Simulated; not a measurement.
Basis-set extrapolation for C₂H₆Cl₂O₃Si₂, SMILES `O[SiH](Cl)/C=C\[Si](O)(O)Cl` (PBE0-D4/def2-TZVP geometry, frozen core). Multiplicity 1, RHF reference.

|  | def2-TZVPP | def2-QZVPP |
| --- | --- | --- |
| HF | -1801.145805 | -1801.203843 |
| MP2 correlation | -1.643938 | -1.782845 |
| CCSD(T) correlation | -1.774882 | not run |

Energies in hartree. Use E(X) = E(∞) + A·exp(−7.88·√X) for Hartree–Fock and E(X) = E(∞) + B·X^(−2.97) for correlation, with X = 3 and 4, and add CCSD(T) minus MP2 of the smaller set to the MP2 limit.

Question: What is the CCSD(T) energy at the basis-set limit?

Answer: HF limit: -1801.203843 + (-0.058038) × 0.13774 = -1801.21184. MP2 limit: -1.782845 + (-0.138907) × 0.74074 = -1.88574. Higher-order term: -1.774882 − (-1.643938) = -0.13094. Total: -1803.22852 hartree, 808.2 kJ/mol below CCSD(T)/def2-TZVPP.

Wall-clock times of runs on this molecule (15 atoms): PBE0-D4/def2-TZVPP single point, 9.5 s; PBE0-D4/def2-TZVP vibrational analysis, 3.6 min. They ran on one NVIDIA H100 GPU, with 3 threads (processor not recorded). Some GPUs were shared, and the program was a development build.
